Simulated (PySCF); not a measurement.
In(H)2(Me)(NH3) (CH8InN), SMILES N.[InH2][CH3] (of its parts, which are bonded in the computed structure), neutral, multiplicity 1. Atoms are numbered in the order given.

```xyz
11

In    -0.2711    -0.1733     0.2673
H      0.4364    -1.4106     1.2807
H     -1.8516    -0.4591    -0.4248
C      0.4480     1.8781     0.4459
H     -0.0053     2.3623     1.3250
H      0.1788     2.4773    -0.4378
H      1.5408     1.9116     0.5761
N      0.9723    -0.7393    -1.7174
H      0.7300    -0.1269    -2.4954
H      0.7838    -1.6971    -2.0110
H      1.9767    -0.6579    -1.5634
```
Charge 0, spin multiplicity 1.

Coordinates come from a PBE0-D3(BJ)/def2-SVP optimisation. The structure was generated by enumeration; whether it is a known compound was not checked. The def2 effective core potentials stand for the cores of In; spin–orbit coupling is left out.

The numbers are results of PBE/def2-TZVP (PySCF), not measurements.

ESP charges are fitted to the potential on shells at 1.4 to 2.0 van der Waals radii. Atomic charges (e):

```
atom  Mulliken  ESP fit
----  --------  -------
In1       0.51     0.64
H2       -0.17    -0.30
H3       -0.17    -0.29
C4       -0.71    -0.62
H5        0.13     0.13
H6        0.12     0.11
H7        0.12     0.11
N8       -0.64    -0.55
H9        0.27     0.26
H10       0.27     0.25
H11       0.27     0.27
```
